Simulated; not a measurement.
Gas-phase electronic energies from the program, PBE0-D4/def2-TZVP geometries. CCSD(T)/CBS is the MP2 limit (def2-TZVPP, def2-QZVPP) plus CCSD(T) − MP2 in def2-TZVPP, frozen cores. This one scheme is used for every species. DFT in def2-TZVPP. B3LYP here is the variant with VWN-RPA as its local correlation; programs differ in this. Each species was taken in one conformer, which may not be the lowest.

Reaction (cleavage of the Si–B bond): `FB[SiH]1C[SiH2]1` + NH₃ → `N[SiH]1C[SiH2]1` + `BF`

`FB[SiH]1C[SiH2]1`:

```xyz
11

F    -1.403   -0.813    2.095
B    -1.695   -1.077    0.829
Si   -0.694   -0.124   -0.608
C     0.454    1.316   -0.098
Si    1.563   -0.181   -0.332
H    -2.511   -1.936    0.628
H    -1.229   -0.082   -1.990
H     0.313    1.693    0.912
H     0.558    2.121   -0.821
H     2.168   -0.771    0.883
H     2.476   -0.146   -1.498
```

NH₃:

```xyz
4

N     0.156    0.093    0.215
H    -0.442   -0.676    0.491
H    -0.445    0.819   -0.156
H     0.731   -0.237   -0.550
```

`N[SiH]1C[SiH2]1`:

Z-matrix (Å, degrees):
```
Si
C 1 1.886
Si 1 2.244 2 54.2
N 1 1.712 2 116.3 3 109.1
H 1 1.487 2 113.0 3 -111.0
H 2 1.089 1 116.8 3 -110.0
H 2 1.088 1 118.2 3 112.4
H 3 1.483 1 122.5 2 -100.4
H 3 1.483 1 122.2 2 99.7
H 4 1.006 1 120.2 2 -130.9
H 4 1.007 1 121.3 2 80.3
```

`BF`:

Z-matrix (Å, degrees):
```
B
F 1 1.317
H 1 1.197 2 117.8
H 1 1.198 2 117.8 3 -180.0
```

CCSD(T)/CBS gives -45.5 kJ/mol.

Problem. Another level gave -45.2 kJ/mol. Which?
A. PBE0-D4/def2-TZVPP
B. LDA (SPW92)/def2-TZVPP
C. SCS-MP2/def2-TZVPP
D. B3LYP/def2-TZVPP

Solution. D. B3LYP -45.2, LDA (SPW92) -28.4, PBE0-D4 -35.0, SCS-MP2/def2-TZVPP -55.6 kJ/mol.

Largest T1 diagnostic among the species: 0.015.

From r2SCAN to r2SCAN0 (25 % exact exchange), in def2-TZVPP and without D4, ΔE moves by −6.7 kJ/mol. At CCSD(T), def2-SVP lies +5.9 kJ/mol from the extrapolated value and def2-TZVPP +0.5 kJ/mol. In def2-TZVPP, CCSD(T) changes the Hartree–Fock value by +25.1 kJ/mol (the triples alone add +4.5 kJ/mol) and MP2 changes it by +17.8 kJ/mol.

CCSD(T)/CBS has its own doubt, a few kJ/mol and more with outer-core shells, so smaller differences from it don't rank the levels.

Wall-clock times of runs on species here (4 to 11 atoms): PBE0-D4/def2-TZVPP single point (4 runs), 0.3 to 3 s each on 2 to 4 threads; CCSD(T)/def2-SVP single point (4 runs), 0.2 to 4 s each on 2 to 4 threads; CCSD(T)/def2-QZVPP single point (2 runs), 4.8 to 10 s each on 2 threads; MP2/def2-QZVPP single point (2 runs), 21 s each on 2 to 4 threads; CCSD(T)/def2-TZVPP single point (4 runs), 0.8 s to 2.8 min each on 2 to 4 threads; PBE0-D4/def2-TZVP vibrational analysis (4 runs), 2.1 s to 2.2 min each on 2 to 4 threads. They ran on various AMD EPYC, Arm Neoverse and Intel Xeon processors (where recorded). Some hosts were shared, so the times are rough. The program was a development build.
